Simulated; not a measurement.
Ionisation of neutral dubnium, [Rn] 5f14 6d3 7s2, to [Rn] 5f14 6d2 7s2 as the strength of local exchange is varied. Method: Dirac Kohn-Sham, Slater X-alpha exchange (alpha = 2/3 is LDA exchange), no correlation, spin-unpolarised, spherical densities, point nucleus; open shells fill j = l - 1/2 first; computed with a radial shooting solver on a logarithmic mesh with Libxc functionals.

\begin{tabular}{lrrrrr}
alpha & E(Db) (hartree) & exchange (hartree) & IE (eV) & -e of the level emptied (eV) & <r> of it (bohr) \\ \hline
0.667 & -39762.5075 & -587.7166 & 6.130 & 2.368 (6d3/2) & 2.512 \\
0.713 & -39803.0616 & -628.9293 & 6.580 & 2.729 (6d3/2) & 2.463 \\
0.803 & -39882.5336 & -709.8156 & 7.503 & 3.487 (6d3/2) & 2.376 \\
0.837 & -39912.6000 & -740.4596 & 7.866 & 3.790 (6d3/2) & 2.346 \\
0.977 & -40036.6551 & -867.1425 & 9.439 & 5.132 (6d3/2) & 2.236 \\
\end{tabular}

NIST Atomic Spectra Database: 6.8 +/- 0.5 eV (theoretical). The Delta-SCF value meets it near alpha = 0.73. Spin polarisation and multiplet splitting are left out, so open shells lie too high by an amount that depends on their filling.

Beside tabulated values, note that spin-unpolarised runs miss the spin-polarisation part of the exchange energy of open shells.

Timing: 10 timed runs behind this took 0.23 to 0.27 s of wall time each (median 0.25 s), on one thread (processor not recorded).
